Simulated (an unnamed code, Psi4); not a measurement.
Two rigid molecules brought together: H6OSi2 ··· CO (SMILES [SiH3]O[SiH3] and [C-]#[O+]). Monomers: optimised at B3LYP-D3(BJ) (def2-TZVP), held rigid. Orientation: a higher rigid-body minimum at GFN2-xTB. The monomers approach along the line of their centres of mass (distance R); nothing else relaxes.

Geometry at R = 5.01 Å (first 9 atoms: monomer A):
```
11

Si     1.5938    -0.3188     0.0849
O      0.0002     0.0047     0.0149
Si    -1.5937     0.3195    -0.0827
H      2.0227    -0.9809    -1.1680
H      2.3493     0.9429     0.2561
H      1.8683    -1.2143     1.2315
H     -2.3151    -0.4440     0.9606
H     -2.0985    -0.0765    -1.4171
H     -1.8270     1.7674     0.1198
C      5.5367    -1.1200     0.3003
O      4.4371    -0.8950     0.2249
```

- SAPT0/jun-cc-pVDZ, frozen core (Psi4)
- PBE/def2-TZVP, counterpoise-corrected (Psi4)
- PBE0/def2-TZVP, counterpoise-corrected (Psi4)
- wB97X-D/def2-TZVP, counterpoise-corrected (Psi4)
- MP2/aug-cc-pVTZ = DF-MP2/aug-cc-pVTZ, frozen core, counterpoise-corrected (Psi4)
- CCSD(T)/aug-cc-pVDZ = CCSD(T) on RHF/aug-cc-pVDZ, frozen core, counterpoise-corrected (unnamed code)

Cost and agreement with CCSD(T)/aug-cc-pVDZ over the 11 points of the scan, with CCSD(T)/aug-cc-pVDZ as yardstick. Costs are rough ratios of core time within Psi4 on shared cores, each with its mean field (Kohn-Sham runs search longer for lower solutions than correlated ones do); the miss is the largest difference from CCSD(T) of the interaction energy, in kJ/mol.

Q: Which is the cheapest of these levels that stays within 3.3 kJ/mol of CCSD(T)/aug-cc-pVDZ?

A: SAPT0/jun-cc-pVDZ.

| level | relative cost | largest difference |
|---|---|---|
| SAPT0/jun-cc-pVDZ | 1 | 3.16 |
| PBE/def2-TZVP | 3 | 3.36 |
| PBE0/def2-TZVP | 4 | 3.50 |
| wB97X-D/def2-TZVP | 4 | 1.77 |
| MP2/aug-cc-pVTZ | 5 | 5.45 |

Costs within a factor of two of each other count as equal.
